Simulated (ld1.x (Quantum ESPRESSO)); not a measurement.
Co: TM pseudisation with PBE, scalar-relativistic reference atom.

ld1.x (Quantum ESPRESSO) 7.5 was run on this input:

```
&input
   title='Co', zed=27., rel=1, dft='PBE', iswitch=3,
   config='[Ar] 3d7 4s1 4p0',
   nld=3, rlderiv=3.05, eminld=-3.0, emaxld=5.0, deld=0.02
 /
 &inputp
   pseudotype=2, tm=.true., lloc=0,
   nlcc=.true., new_core_ps=.true., rcore=0.65,
   file_pseudopw='Co.UPF', file_wfcaegen='ae.wfc', file_wfcncgen='nc.wfc', file_beta='beta', file_chi='chi'
 /
3
4P  2  1   0.00   0.00  2.80  2.80  0.0
3D  3  2   7.00   0.00  0.90  0.90  0.0
4S  1  0   1.00   0.00  1.60  1.60  0.0
 &test
   configts(1)='3d7 4s1 4p0'
 /
```

Command:

```bash
ld1.x < Co.in > Co.out
```

Output (shortened: banner, matrices, multipoles, cross overlaps and the repeated all-electron block are left out):

```
Program LD1 v.7.5
     --------------------------- All-electron run ----------------------------

     Co
     scalar relativistic calculation

     atomic number is 27.00
     dft =PBE   lsd =0 sic =0 latt =0  beta=0.20 tr2=1.0E-14
     Exchange-correlation= PBE
                           (   1   4   3   4   0   0   0)
     mesh =1193 r(mesh) =  99.89935 a.u. xmin = -7.00 dx = 0.01250
     1 Ry =  13.60569312 eV, c = 137.03599908

     n l     nl                  e(Ry)          e(Ha)          e(eV)
     1 0     1S 1( 2.00)      -558.7352      -279.3676     -7601.9795
     2 0     2S 1( 2.00)       -66.7138       -33.3569      -907.6877
     2 1     2P 1( 6.00)       -57.2291       -28.6146      -778.6420
     3 0     3S 1( 2.00)        -8.1749        -4.0874      -111.2249
     3 1     3P 1( 6.00)        -5.4735        -2.7368       -74.4708
     3 2     3D 1( 7.00)        -1.2465        -0.6232       -16.9589
     4 0     4S 1( 1.00)        -0.9380        -0.4690       -12.7626
     4 1     4P 1( 0.00)        -0.5489        -0.2744        -7.4677

     final scf error:  6.9E-16 reached in  28 iterations

     Etot =   -2785.631149 Ry,   -1392.815574 Ha,  -37900.442564 eV

     Ekin =    2821.629483 Ry,    1410.814741 Ha,   38390.224848 eV
     Encl =   -6656.762428 Ry,   -3328.381214 Ha,  -90569.866788 eV
     Eh   =    1167.744310 Ry,     583.872155 Ha,   15887.970727 eV
     Exc  =    -118.242513 Ry,     -59.121257 Ha,   -1608.771350 eV

     normalization and overlap integrals

     s(1S/1S) =  1.000000  <r> =   0.0562  <r2> =    0.0042  r(max) =   0.0366
     s(2S/2S) =  1.000000  <r> =   0.2555  <r2> =    0.0770  r(max) =   0.2131
     s(2P/2P) =  1.000000  <r> =   0.2250  <r2> =    0.0622  r(max) =   0.1723
     s(3S/3S) =  1.000000  <r> =   0.7740  <r2> =    0.6920  r(max) =   0.6648
     s(3P/3P) =  1.000000  <r> =   0.8165  <r2> =    0.7870  r(max) =   0.6816
     s(3D/3D) =  1.000000  <r> =   1.0473  <r2> =    1.4566  r(max) =   0.6648
     s(4S/4S) =  1.000000  <r> =   2.6229  <r2> =    7.8930  r(max) =   2.2071
     s(4P/4P) =  1.000000  <r> =   3.3624  <r2> =   13.0775  r(max) =   2.7640

     ------------------------ End of All-electron run ------------------------

     --------------------- Generating NC pseudopotential ---------------------

      Generating local pot.: lloc=0, matching radius rcloc =   1.6000

      Computing core charge for nlcc:

       r > 0.66 : true rho core
      Core charge pseudized with two Bessel functions
      Integrated core pseudo-charge :   9.05

      Wfc   4P  rcut= 2.799  Using Troullier-Martins method

      Wfc   3D  rcut= 0.909  Using Troullier-Martins method

     ------------------- End of pseudopotential generation -------------------

     Computing logarithmic derivative in   3.03567
     Computing logarithmic derivative in   3.03567
     Computing the partial wave expansion
       no projector for channel:   0
     R is outside the sphere for l=    1 j= 0.00
     R is outside the sphere for l=    2 j= 0.00

     ---------------------- Testing the pseudopotential ----------------------

     Co
     scalar relativistic calculation

     atomic number is 27.00   valence charge is  9.00
     dft =PBE   lsd =0 sic =0 latt =0  beta=0.20 tr2=1.0E-14
     mesh =1193 r(mesh) =  99.89935 xmin = -7.00 dx = 0.01250

     n l     nl             e AE (Ry)        e PS (Ry)    De AE-PS (Ry)
     3 2     3D   1( 7.00)       -1.24646       -1.24643       -0.00002
     1 0     4S   1( 1.00)       -0.93803       -0.93803       -0.00000
     2 1     4P   1( 0.00)       -0.54886       -0.54886        0.00000

     eps = 1.2E-15  iter = 11

     Etot =   -2785.631149 Ry,   -1392.815574 Ha,  -37900.442564 eV
     Etotps =   -75.398901 Ry,     -37.699451 Ha,   -1025.854312 eV

     Ekin =     105.358076 Ry,      52.679038 Ha,    1433.469644 eV
     Encl =     -90.043369 Ry,     -45.021684 Ha,   -1225.102445 eV
     Ehrt =      50.049411 Ry,      25.024706 Ha,     680.956929 eV
     Ecxc =     -32.386471 Ry,     -16.193236 Ha,    -440.640386 eV
     (Ecc =     -16.978299 Ry,      -8.489150 Ha,    -231.001532 eV)
     Epseu=    -108.376548 Ry,     -54.188274 Ha,   -1474.538054 eV

     ---------------------- End of pseudopotential test ----------------------
```

Generation and configuration tests took about 1.6 s on one core of a shared server CPU.
